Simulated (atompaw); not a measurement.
Building the PAW (atompaw) potential for Cm (LDA (PW92), non-relativistic).

* Element: Cm (Z = 96)
* Generator: atompaw 4.2.0.5
* Type: PAW
* Functional: LDA (PW92)
* Relativity: non-relativistic
* Frozen core: [Rn] 5f7
* Valence charge: 3
* Reference configuration: 6d1 7s0 7p0 (charge +2)
* Partial waves: 7s (bound, empty): rc 3.00 bohr; 7s channel at -0.6 Ry: rc 3.00 bohr; 7p (bound, empty): rc 3.00 bohr; 7p channel at 0.05 Ry: rc 3.00 bohr; 6d (bound): rc 3.00 bohr; 6d channel at 0.6 Ry: rc 3.00 bohr
* Local potential: troulliermartins scheme with l = 3 at 0.5 Ry, radius 2.60 bohr
* Core correction: smooth core density matched at 2.05 bohr
* Augmentation charge: besselshape compensation charge, radius 2.65 bohr; PAW radius 3.00 bohr; waves and projectors: custom polynom vanderbiltortho

All-electron outer shells of the reference configuration (LDA (PW92), non-relativistic, ld1.x):

```tsv
shell	level (eV)	outermost node (bohr)	outermost maximum (bohr)
5f	-27.58	0.39	0.88
6d	-15.54	0.97	2.09
7s	-13.36	1.86	3.44
7p	-9.97	2.10	4.00
```

Question: Does the generator finish with these settings?

Answer: No. atompaw 4.2.0.5 stopped with "atompaw: The overlap operator has at least one negative eigenvalue!": the overlap operator built from these waves and projectors is not positive definite.

The atompaw run behind this lasted 0.37 s of wall time on one thread (processor not recorded).
